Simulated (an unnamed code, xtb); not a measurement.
**Two structures of C3H11AlGeO**

We compare X, `CO[CH2][AlH][CH2][GeH3]`, a singlet, with Y, a singlet given by its coordinates. Both are isolated molecules in the gas phase, relaxed with B3LYP/def2-SVP; the shapes shown needn't be the lowest conformers.

X (Å):

```json
{"atom": "C", "x (Å)": "-1.1608", "y (Å)": "-1.1942", "z (Å)": "-2.0611"}
{"atom": "C", "x (Å)": "-0.1468", "y (Å)": "0.7063", "z (Å)": "-1.0634"}
{"atom": "C", "x (Å)": "1.3944", "y (Å)": "-0.2321", "z (Å)": "1.7843"}
{"atom": "Al", "x (Å)": "0.9265", "y (Å)": "1.1913", "z (Å)": "0.5324"}
{"atom": "Ge", "x (Å)": "2.3826", "y (Å)": "-1.6933", "z (Å)": "0.8815"}
{"atom": "O", "x (Å)": "-0.4452", "y (Å)": "-0.6799", "z (Å)": "-0.9690"}
{"atom": "H", "x (Å)": "-1.3283", "y (Å)": "-2.2677", "z (Å)": "-1.8848"}
{"atom": "H", "x (Å)": "-2.1450", "y (Å)": "-0.6960", "z (Å)": "-2.1798"}
{"atom": "H", "x (Å)": "-0.6041", "y (Å)": "-1.0739", "z (Å)": "-3.0133"}
{"atom": "H", "x (Å)": "0.4146", "y (Å)": "0.9293", "z (Å)": "-2.0007"}
{"atom": "H", "x (Å)": "-1.0791", "y (Å)": "1.3110", "z (Å)": "-1.1481"}
{"atom": "H", "x (Å)": "1.4337", "y (Å)": "2.6899", "z (Å)": "0.7022"}
{"atom": "H", "x (Å)": "1.9962", "y (Å)": "0.1291", "z (Å)": "2.6333"}
{"atom": "H", "x (Å)": "0.4805", "y (Å)": "-0.6968", "z (Å)": "2.1932"}
{"atom": "H", "x (Å)": "1.4632", "y (Å)": "-2.8914", "z (Å)": "0.5794"}
{"atom": "H", "x (Å)": "2.9954", "y (Å)": "-1.2054", "z (Å)": "-0.4578"}
{"atom": "H", "x (Å)": "3.5607", "y (Å)": "-2.1749", "z (Å)": "1.7627"}
```

Y (Å):

```xyz
17

C    -0.3502   -0.3533    3.4059
C    -0.3424    1.3305    1.5333
C    -1.2931   -0.6979   -1.0968
Al    0.0425   -0.0760    0.2017
Ge    2.3971   -0.8945    0.2057
O    -0.6402   -0.0378    2.0531
H    -0.5880   -1.4156    3.5626
H     0.7157   -0.1790    3.6344
H    -0.9736    0.2650    4.0729
H    -1.2482    1.9496    1.6119
H     0.4848    1.7698    2.1129
H    -1.0871   -0.2846   -2.1004
H    -1.2904   -1.7966   -1.2004
H    -2.3138   -0.3868   -0.8175
H     3.2750   -0.2663   -0.9100
H     2.5415   -2.4287    0.0143
H     3.1486   -0.5804    1.5307
```

Close contacts (Å): C1–O6 1.42, C2–Al4 1.97, C2–O6 1.49, C3–Al4 1.96, Al4–Ge5 2.49, Al4–O6 1.97, C1–H7 1.10, C1–H8 1.10, C1–H9 1.10, C2–H10 1.10, C2–H11 1.10, C3–H12 1.10, C3–H13 1.10, C3–H14 1.10, Ge5–H15 1.55, Ge5–H16 1.55, Ge5–H17 1.56.

Which of the two would you expect CCSD(T)/def2-SVP + ΔMP2/def2-TZVPP electronic energies to favour?

Structure Y; the calculation gives E(Y) − E(X) = −0.598 eV.

The same difference at several levels:

```tsv
level	geometry	E(Y) − E(X) (eV)	departure from the last row (eV)	job, with rough time for the two
B3LYP/def2-SVP	B3LYP/def2-SVP	−0.621	−0.023	optimisation, 4.2 min
HF/def2-SVP	B3LYP/def2-SVP	−0.497	+0.101	part of the CCSD(T) run
MP2/def2-SVP	B3LYP/def2-SVP	−0.576	+0.022	part of the CCSD(T) run
CCSD(T)/def2-SVP	B3LYP/def2-SVP	−0.614	−0.016	single point
CCSD(T)/def2-SVP + ΔMP2/def2-TZVPP	B3LYP/def2-SVP	−0.598		single point, 3 min
```

The levels shown agree on the order. The largest departure from CCSD(T)/def2-SVP + ΔMP2/def2-TZVPP is that of HF/def2-SVP, 0.101 eV. No reliable frequencies are at hand for X, so it isn't confirmed as a minimum. Levels run at GFN2-xTB geometries aren't shown. The last row adds to CCSD(T) the change of the MP2 difference between the two basis sets, here +0.016 eV.

The correlated steps freeze 18 core orbitals; the filled d shell of Ge is correlated, in a basis made for valence electrons. Programs: unnamed code, xtb 6.7.1; the last row on 2 threads of Arm Neoverse V2 on a shared host.
